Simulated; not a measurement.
Values are calculated unless marked as measured or tabulated.
La2+, configuration [Xe] 5d1.

Code: a radial shooting solver on a logarithmic mesh with Libxc functionals. Model: Dirac Kohn-Sham, B86b exchange with PBE correlation, spin-unpolarised, spherical densities, finite nucleus; open shells are shared between the two j in proportion to 2j + 1; Fermi nuclear charge, rms radius 4.855 fm.

Energy parts (eV):
part                      energy
total                 -231224.95
kinetic                247430.17
electron-nucleus      -561808.47
Hartree                 88716.55
exchange-correlation    -5563.20

Orbitals (lengths in bohr, moments of r in powers of bohr; <r^-3> diverges for s and p1/2; r(max) is where P^2 peaks; r(90%) holds 90 % of the orbital's charge):
orbital  occ.  eigenvalue (eV)   r(max)  <r^-3>      <r^4>  r(90%)
1s1/2       2        -38732.46  0.01607       -  1.918e-06  0.0452
2s1/2       2        -6174.112  0.09108       -  0.0003177   0.166
2p1/2       2        -5823.710  0.06950       -  0.0002005   0.148
2p3/2       4        -5410.503  0.07466    6683  0.0002480   0.156
3s1/2       2        -1330.673   0.2606       -    0.01308   0.419
3p1/2       2        -1182.899   0.2472       -    0.01223   0.413
3p3/2       4        -1102.364   0.2585    1336    0.01437   0.430
3d3/2       4        -843.4862   0.2083   218.0    0.01113   0.404
3d5/2       6        -826.2589   0.2114   199.0    0.01171   0.409
4s1/2       2        -278.9162   0.6087       -     0.3391   0.940
4p1/2       2        -224.5306   0.6192       -     0.4006   0.981
4p3/2       4        -207.4017   0.6432   285.2     0.4680    1.02
4d3/2       4        -118.2338   0.6674   38.40     0.7385    1.15
4d5/2       6        -115.2593   0.6753   34.73     0.7763    1.16
4f5/2       0         -17.1379   0.7405   3.762      7.908    1.98
4f7/2       0         -16.8578   0.7452   3.663      8.260    2.00
5s1/2       2         -51.4803    1.409       -      10.74    2.23
5p1/2       2         -36.6799    1.541       -      17.53    2.52
5p3/2       4         -34.1422    1.606   42.00      20.78    2.63
5d3/2     0.4         -14.8426    2.116   3.195      95.54    3.88
5d5/2     0.6         -14.5990    2.145   2.875      100.7    3.93
6s1/2       0         -13.4854    3.427       -      351.9    5.34

The highest occupied level is 5d5/2 at -14.599 eV. The configuration is held as typed, so some empty levels lie below it. Summed over all electrons, <r^2> = 47.50 bohr^2, which gives a Langevin (diamagnetic) susceptibility term of -37.6 x 10^-6 cm^3/mol. The density falls to 0.001 e/bohr^3 at r = 3.92 bohr. The electron density at the nucleus is 3.518e+05 e/bohr^3.

Cost: the calculation behind this took 0.16 s of wall time on one thread (processor not recorded).
